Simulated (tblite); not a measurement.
Species: methyl cyclopropanecarboxylate, C5H8O2.
Structure used (GFN2-xTB), in Å, numbered top down from 1:
```xyz
15
C5H8O2 angstrom
C      2.770    0.049    0.062
O      1.496   -0.515    0.338
C      0.436    0.188   -0.094
O      0.528    1.235   -0.683
C     -0.830   -0.499    0.253
C     -1.984   -0.367   -0.712
C     -2.025    0.363    0.581
H      2.861    1.031    0.531
H      3.503   -0.640    0.473
H      2.909    0.161   -1.016
H     -0.693   -1.430    0.783
H     -2.618   -1.228   -0.851
H     -1.800    0.208   -1.607
H     -2.689    0.020    1.359
H     -1.870    1.431    0.560
```

Computed values, GFN2-xTB/tblite, gas phase, harmonic and unscaled. This tight-binding method is rough: wavenumbers can miss measured ones by several per cent, in bad cases by 10 to 20. One conformer, not necessarily the lowest.

Question: How many normal modes are there?

Answer: 15 atoms, non-linear: 3N − 6 = 39.

Question: What is the point group of the computed structure, and how do the modes divide by symmetry?

Answer: Cs. The vibrations span 23 a′ + 16 a″.

Question: How many distinct wavenumbers does the calculation give?

Answer: 39: Cs has no degenerate species.

Question: How many fundamentals are allowed in the infrared by symmetry?

Answer: 39 of 39: in Cs every mode is allowed. All fundamentals are allowed in the Raman spectrum.

Question: Which of the modes above 1550 cm⁻¹ are stretches that can be named?

Answer: C=O 1765; sp3 C–H 2974, 2986, 3044, 3079, 3093, 3094, 3104, 3122 cm⁻¹.

Question: Convert 3092.6 cm⁻¹, one of the modes, to μm, THz, fs a period, meV and kJ/mol.

Answer: 3.234 μm, 92.71 THz, 10.8 fs, 383.4 meV or 37 kJ/mol.

Question: How are the modes spread over the spectrum?

Answer: 4 under 200 cm⁻¹; 3 from 200 to 600 cm⁻¹; 7 from 600 to 1000 cm⁻¹; 16 from 1000 to 1550 cm⁻¹; 1 from 1550 to 2000 cm⁻¹; 8 above 2600 cm⁻¹.

Question: What thermal excitation has the softest real mode at 77 K?

Answer: 54.4 cm⁻¹ is a vibrational temperature θ of 78 K. The population of v = 1 over v = 0 is exp(−θ/T) = 0.36, and the mean quantum number is 0.57.
